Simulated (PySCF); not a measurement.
Compound: ZnMe2(THF)2, C10H22O2Zn (singlet state).
Geometry (PBE0-D3(BJ)/def2-SVP, Å), atoms numbered from 1 in this order:
```xyz
35
C10H22O2Zn angstrom
Zn     0.956    0.001    0.667
C      0.233   -0.087    2.516
H      0.462   -1.047    3.013
H     -0.863    0.041    2.555
H      0.664    0.695    3.166
C      2.456    0.086   -0.634
H      3.197   -0.715   -0.459
H      3.021    1.033   -0.571
H      2.122   -0.021   -1.681
O     -0.605    1.440   -0.206
C     -0.547    1.624   -1.612
C      0.435    2.781   -1.843
C      0.553    3.444   -0.455
C     -0.519    2.733    0.365
H     -1.559    1.879   -1.980
H     -0.240    0.667   -2.054
H      1.411    2.405   -2.179
H      0.060    3.474   -2.609
H      1.545    3.248   -0.023
H      0.406    4.533   -0.478
H     -0.284    2.616    1.432
H     -1.498    3.240    0.274
O     -0.379   -1.457   -0.498
C     -1.695   -1.625    0.005
C     -1.607   -2.764    1.028
C     -0.275   -3.463    0.687
C      0.180   -2.755   -0.588
H     -2.367   -1.890   -0.833
H     -2.011   -0.659    0.419
H     -1.586   -2.367    2.052
H     -2.470   -3.440    0.947
H      0.459   -3.302    1.489
H     -0.381   -4.547    0.540
H      1.268   -2.647   -0.693
H     -0.212   -3.261   -1.492
```

Method: TDDFT CAM-B3LYP/def2-SVPD, vertical, gas phase, core orbitals frozen in the response in PySCF 2.14.0, density-fitted response routines.

```tsv
state	E (eV)	λ (nm)	ν̃ (cm⁻¹)	f	|μ| (D)	main configurations (H = HOMO, L = LUMO)
S1	5.95	208.3	48000	0.146	2.55	H→L (62%), H→L+2 (25%)
S2	6.40	193.7	51620	0.0000	0.02	H→L+1 (48%), H→L+9 (22%), H→L+4 (22%)
S3	6.48	191.4	52240	0.0027	0.33	H→L+3 (55%), H-1→L (22%)
S4	6.76	183.3	54550	0.0016	0.25	H→L+2 (59%), H→L (25%), H→L+8 (9%)
S5	7.12	174.1	57450	0.0002	0.09	H-1→L (39%), H→L+3 (23%), H→L+4 (10%)
S6	7.29	170.0	58830	0.020	0.86	H→L+6 (32%), H→L+8 (17%), H→L+11 (15%)
S7	7.31	169.7	58920	0.0002	0.09	H→L+4 (39%), H→L+1 (34%), H→L+3 (11%)
S8	7.36	168.5	59360	0.035	1.12	H-1→L+1 (35%), H→L+5 (13%), H→L+8 (13%)
S9	7.40	167.5	59690	0.028	1.00	H→L+7 (31%), H-1→L+2 (27%), H-1→L (20%)
S10	7.43	166.9	59910	0.0076	0.52	H→L+5 (50%), H→L+15 (10%), H-1→L+1 (8%)
S11	7.46	166.2	60180	0.0015	0.23	H→L+9 (26%), H-1→L+2 (17%), H→L+14 (10%)
S12	7.67	161.6	61880	0.016	0.75	H-2→L (25%), H→L+8 (17%), H→L+6 (16%)
S13	7.74	160.2	62420	0.0014	0.21	H→L+7 (39%), H→L+4 (11%), H-1→L+2 (11%)
S14	7.75	160.0	62500	0.064	1.48	H→L+6 (35%), H-1→L+4 (27%), H-1→L+3 (9%)
S15	7.89	157.0	63680	0.029	0.99	H-1→L+3 (42%), H→L+11 (18%), H→L+5 (14%)
```

Triplets (Tamm–Dancoff): T1 5.62 eV, H→L (54%), H→L+2 (28%); T2 6.26 eV, H→L+3 (45%), H-1→L (24%), H-1→L+2 (10%); T3 6.29 eV, H→L+1 (39%), H→L+9 (28%), H→L+4 (21%); T4 6.72 eV, H→L+2 (51%), H→L (28%), H→L+8 (11%).

The lowest singlet comes at 208 nm (574 kJ/mol) in the ultraviolet; it is of moderate strength; its leading configuration is HOMO→LUMO (62%). The lowest level is also the most intense of those listed (f = 0.146). For S1 the Löwdin share of zinc is 17% in HOMO and 7% in LUMO. The oscillator strengths of these states sum to 0.355; summed over the whole spectrum of an exact calculation they would give the number of electrons, 128 (Thomas–Reiche–Kuhn). Weighted by f, the mean energy of these states is 6.90 eV. Orbital energies (eV): HOMO-3 -9.91, HOMO-2 -9.41, HOMO-1 -8.33, HOMO -7.37, LUMO 1.11, LUMO+1 1.45, LUMO+2 1.58. Only the lowest 15 singlets were computed, as vertical energies without vibronic structure.

The TDDFT CAM-B3LYP/def2-SVPD run behind this (35 atoms in its input) took 3.2 min of wall time on 2 threads of AMD EPYC 9R45, with a peak memory of 4.6 GiB. The host was shared with other jobs.
